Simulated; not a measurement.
Species: Hg II. Configuration: [Xe] 4f14 5d10 6s1 (the NIST ground configuration). Calculated with a radial shooting solver on a logarithmic mesh with Libxc functionals: Dirac Kohn-Sham, BLYP, spin-unpolarised, spherical densities, finite nucleus; Fermi nuclear charge, rms radius 5.4648 fm.

X-ray form factor f0, the Fourier transform of the density (f0(0) = 79):

| sin(theta)/lambda (1/angstrom) | f0 (electrons) |
|---|---|
| 0.05 | 78.088 |
| 0.1 | 75.593 |
| 0.15 | 72.073 |
| 0.2 | 68.096 |
| 0.25 | 64.065 |
| 0.3 | 60.203 |
| 0.4 | 53.317 |
| 0.5 | 47.584 |
| 0.6 | 42.800 |
| 0.8 | 35.141 |
| 1 | 29.100 |
| 1.25 | 23.314 |
| 1.5 | 19.323 |
| 2 | 14.959 |

The run behind this needed 0.18 s of wall time on one thread (processor not recorded).
